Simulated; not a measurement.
`[CH3][Al]([F])[N]=C=O` and `[CH3][AlH][N]=C=O` differ in one atom or group.

PBE0-D4/def2-TZVP geometries, multiplicity 1. Each molecule was computed in one conformer, which needn't be the lowest.

| property | `[CH3][Al]([F])[N]=C=O` |
| --- | --- |
| HOMO energy (ωB97M-V/def2-TZVPP) / eV | -10.98 |
| HOMO–LUMO gap (PBE/def2-TZVPP) / eV | 5.76 |
| ideal-gas entropy at 298 K and 1 bar (rigid rotor, harmonic PBE0-D4/def2-TZVP) / J/(mol·K) | 388 |
| size of the dipole moment (B3LYP/def2-TZVPP) / D | 2.67 |
| zero-point energy (PBE0-D4/def2-TZVP) / kJ/mol | 136.8 |
| size of the dipole moment (PBE/def2-TZVPP) / D | 2.60 |

**Question.** Give the same properties after the change, and the shifts. (Estimate.)

**Answer.** Computed: 
```
                                                                                  property  `[CH3][AlH][N]=C=O`  shift
                                                     HOMO energy (ωB97M-V/def2-TZVPP) / eV               -10.26   0.72
                                                       HOMO–LUMO gap (PBE/def2-TZVPP) / eV                 4.71  -1.05
ideal-gas entropy at 298 K and 1 bar (rigid rotor, harmonic PBE0-D4/def2-TZVP) / J/(mol·K)                  367    -21
                                          size of the dipole moment (B3LYP/def2-TZVPP) / D                 2.66  -0.01
                                            zero-point energy (PBE0-D4/def2-TZVP) / kJ/mol                146.7    9.9
                                            size of the dipole moment (PBE/def2-TZVPP) / D                 2.54  -0.06
```

With PBE0 the HOMO rises by 0.66 eV and the LUMO falls by 0.54 eV, so the gap narrows by about 1.20 eV. PBE moves the HOMO by 0.55 eV and ωB97M-V by 0.72 eV. Dipoles are sizes alone; their direction can turn. Modes under 60 cm⁻¹, often nearly free rotors, make the harmonic entropy too high.

B3LYP here is the variant with VWN-RPA as its local correlation; programs differ in this.

Positive LUMOs are unbound, so they and the gaps depend on the basis.

Wall times of runs on species here (9 atoms): PBE0-D4/def2-TZVPP single point (2 runs), 1.5 to 1.9 s each; B97M-V/def2-TZVPP single point (2 runs), 2.9 to 4.8 s each; wB97M-V/def2-TZVPP single point (2 runs), 4.9 to 6.5 s each; PBE0-D4/def2-TZVP relaxation (2 runs), 14 to 17 s each; PBE0-D4/def2-TZVP vibrational analysis (2 runs), 68 to 87 s each. They ran on 2 to 4 threads of Intel Xeon Platinum 8581C (where recorded). Some hosts were shared, and the program was a development build.
